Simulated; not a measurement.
Charge is removed step by step from the 7p level of neutral oganesson, starting from [Rn] 5f14 6d10 7s2 7p6. All-electron calculation, scalar-relativistic Kohn-Sham, PBEsol, spin-unpolarised, spherical densities, finite nucleus; Fermi nuclear charge, rms radius 6.14 fm (estimated from 0.836 A^(1/3) + 0.57 fm). Program: a radial shooting solver on a logarithmic mesh with Libxc functionals.

removed (e)  E - E(0) (eV)  eigenvalue (eV)  E minus straight line (eV)
0                    0.000           -7.151                       0.000
0.125                0.950           -8.057                      -0.411
0.25                 2.013           -8.978                      -0.708
0.375                3.193           -9.912                      -0.889
0.5                  4.490          -10.859                      -0.952
0.625                5.906          -11.819                      -0.897
0.75                 7.443          -12.791                      -0.720
0.875                9.102          -13.775                      -0.422
1                   10.884          -14.770                       0.000

Removing the whole electron costs 10.884 eV by Delta-SCF, against 7.151 eV from minus the eigenvalue at the starting occupation. Slater's transition state (half an electron removed) gives 10.859 eV. Integrating minus the eigenvalue over the occupation (Janak's theorem) gives 10.893 eV. In this scalar-relativistic scheme the density is built from large components alone, so the theorem holds only approximately. The mean slope of the eigenvalue, de/dn, is 7.62 eV per electron.

Cost: 9 timed runs behind this took 0.19 to 0.26 s of wall time each (median 0.21 s), on one thread (processor not recorded).
